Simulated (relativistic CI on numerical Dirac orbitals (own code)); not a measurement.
## Electric-dipole lines of Fm⁵¹⁺

Calculated at this level of theory: Dirac-Coulomb-Breit CI, separate exchange-only KLI orbitals for each configuration, a model potential for QED, unscaled Slater integrals (own radial code, finite nucleus).

CI space (outside the closed core [Ar] 3d10): 4s2 4p6 4d10 4f3, 4s2 4p6 4d9 4f4, 4s2 4p6 4d10 4f2 5s, 4s2 4p5 4d10 4f4, 4s2 4p6 4d10 4f2 5p, 4s2 4p6 4d10 4f 5s2, 4s 4p6 4d10 4f4, 4s2 4p6 4d9 4f3 5s, 4s2 4p6 4d10 4f 5s 5p, 4s2 4p6 4d10 4f2 5d, 4s2 4p6 4d9 4f2 5s2, 4s2 4p6 4d10 4f2 6s, 4s 4p6 4d10 4f2 5s2. Levels of other configurations are missing.

| λ vac (Å) | Lower | Upper | A (s⁻¹) | E lower (eV) | E upper (eV) |
| --- | --- | --- | --- | --- | --- |
| 31.464 | 4s2 4p6 4d10 4f3 4I°_9/2 [1] | 4s2 4p6 4d9 4f4 4G_11/2 [184] | 2.69e+10 | 0.000 | 394.049 |
| 31.624 | 4s2 4p6 4d10 4f3 4I°_9/2 [1] | 4s2 4p6 4d9 4f4 4I_9/2 [165] | 1.16e+12 | 0.000 | 392.063 |
| 31.741 | 4s2 4p6 4d10 4f3 4I°_9/2 [1] | 4s2 4p6 4d9 4f4 4H_11/2 [157] | 1.01e+10 | 0.000 | 390.618 |
| 31.742 | 4s2 4p6 4d10 4f3 4I°_9/2 [1] | 4s2 4p6 4d9 4f4 4F_9/2 [156] | 1.52e+10 | 0.000 | 390.595 |
| 31.764 | 4s2 4p6 4d10 4f3 4I°_9/2 [1] | 4s2 4p6 4d9 4f4 4I_9/2 [154] | 1.32e+10 | 0.000 | 390.334 |
| 31.768 | 4s2 4p6 4d10 4f3 4I°_9/2 [1] | 4s2 4p6 4d9 4f4 4G_7/2 [153] | 1.94e+10 | 0.000 | 390.280 |
| 31.840 | 4s2 4p6 4d10 4f3 4I°_9/2 [1] | 4s2 4p6 4d9 4f4 4G_7/2 [147] | 3.98e+10 | 0.000 | 389.400 |
| 31.931 | 4s2 4p6 4d10 4f3 4I°_9/2 [1] | 4s2 4p6 4d9 4f4 4H_7/2 [143] | 6.61e+11 | 0.000 | 388.289 |
| 32.055 | 4s2 4p6 4d10 4f3 2D°_3/2 [2] | 4s2 4p6 4d9 4f4 4D_3/2 [195] | 6.35e+10 | 8.820 | 395.601 |
| 32.063 | 4s2 4p6 4d10 4f3 4I°_9/2 [1] | 4s2 4p6 4d9 4f4 2G_9/2 [135] | 3.89e+10 | 0.000 | 386.691 |
| 32.081 | 4s2 4p6 4d10 4f3 2D°_3/2 [2] | 4s2 4p6 4d9 4f4 4F_3/2 [191] | 3.73e+11 | 8.820 | 395.291 |
| 32.143 | 4s2 4p6 4d10 4f3 4I°_9/2 [1] | 4s2 4p6 4d9 4f4 4G_7/2 [131] | 2.84e+10 | 0.000 | 385.723 |
| 32.229 | 4s2 4p6 4d10 4f3 2D°_3/2 [2] | 4s2 4p6 4d9 4f4 2D_5/2 [178] | 9.02e+10 | 8.820 | 393.513 |
| 32.245 | 4s2 4p6 4d10 4f3 4I°_9/2 [1] | 4s2 4p6 4d9 4f4 4F_7/2 [123] | 2.02e+10 | 0.000 | 384.506 |
| 32.301 | 4s2 4p6 4d10 4f3 2D°_3/2 [2] | 4s2 4p6 4d9 4f4 4P_1/2 [173] | 1.11e+11 | 8.820 | 392.666 |
| 32.474 | 4s2 4p6 4d10 4f3 4I°_9/2 [1] | 4s2 4p6 4d9 4f4 2G_9/2 [116] | 1.15e+10 | 0.000 | 381.799 |
| 32.555 | 4s2 4p6 4d10 4f3 4G°_5/2 [3] | 4s2 4p6 4d9 4f4 4F_3/2 [191] | 1.57e+11 | 14.449 | 395.291 |
| 32.561 | 4s2 4p6 4d10 4f3 2D°_3/2 [2] | 4s2 4p6 4d9 4f4 4D_3/2 [149] | 6.89e+10 | 8.820 | 389.600 |
| 33.165 | 4s2 4p6 4d10 4f3 4G°_5/2 [3] | 4s2 4p6 4d9 4f4 4H_7/2 [143] | 4.68e+10 | 14.449 | 388.289 |
| 34.235 | 4s2 4p6 4d10 4f3 2L°_15/2 [10] | 4s2 4p6 4d9 4f4 4K_17/2 [190] | 1.32e+10 | 33.017 | 395.175 |

Terms are leading LS components. Brackets give the number of a level in order of energy, since labels repeat. The list gives strong lines, with weight on those to low levels, without lines whose two gauges differ by over a factor of 2.5, among the lowest 200 of 2977 levels, so that lines to higher ones, which can be the strongest, are missing. Levels whose partners in the same complex of configurations lie outside the list can be far off, and so can their lines. Rates are taken at the computed energies, electric ones in the length gauge.

At this charge energies of transitions that change n are usually good to better than 1 %, and those within a shell (Δn = 0) to a few per cent.

LS names give the leading component of a level, which can be under half, so a name can repeat, a term be missing and a line seem to break the LS rules.

Timing: the calculation behind this took 1.3 s of wall time on one thread (processor not recorded).
